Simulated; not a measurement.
Reactions of C2H6BFS (`CCB(F)S`).

Isolated molecules relaxed with PBE0-D4/def2-TZVP; ΔE leaves out vibrations. CBS: MP2 limit from def2 TZ/QZ plus the TZ coupled-cluster correction, frozen cores. This one scheme is used for every species. Functionals use def2-TZVPP. def2 core potentials past Kr. For Br, In outer-core shells are correlated without core-valence functions, which leaves a few kJ/mol of doubt a bond. Scalar relativity is left out up to krypton. One conformer a species, not always the lowest.

```csv
reaction,CCSD/CBS(def2) (eV),B2PLYP (eV)
`CCB(F)S` + NH₃ → `CCB(N)S` + H–F,0.22,0.31
`CCB(F)S` + `O[SiH](O)[SiH2][SiH3]` → `FB(S)[SiH2][SiH3]` + `CC[SiH](O)O`,0.16,0.15
`CCB(F)S` + `OCO[SiH2]O` → `CCBS` + `O[SiH2]OC(O)F`,1.60,1.59
`CCB(F)S` + HBr → `CCB(S)Br` + H–F,0.52,0.64
`CCB(F)S` → `CBSCF`,2.27,2.23
`CCB(F)S` + `[OH][InH2]` → `CC[O][InH2]` + `FBS`,0.97,0.95
`CCB(F)S` + `CC(N)F` → `CCB(F)F` + `CC(N)S`,-0.73,-0.65
`CCB(F)S` + HCl → `CCB(S)Cl` + H–F,0.48,0.55
`CCB(F)S` + ethylene → `C=CB(F)CC` + H₂S,0.55,0.58
`CCB(F)S` + H₂O → `OCB(F)S` + CH₄,0.59,0.50
```

**Question.** Give the CCSD(T)/CBS values in the same order. (Best estimate.)

**Answer.** The calculation gave: 0.20, 0.15, 1.59, 0.47, 2.25, 0.97, -0.72, 0.43, 0.57, 0.60 eV.

Largest T1 diagnostic: 0.017, for `[OH][InH2]`.

Wall times of runs on species here (2 to 14 atoms): PBE0-D4/def2-TZVPP single point (27 runs), 0.15 to 5 s each on 2 to 4 threads; CCSD(T)/def2-TZVPP single point (27 runs), 0.25 s to 19 min each on 2 to 4 threads, plus one NVIDIA H100 GPU for 2 of the runs. They ran on various AMD EPYC and Arm Neoverse processors (where recorded). Some hosts and some GPUs were shared, so the times are rough. The program was a development build.
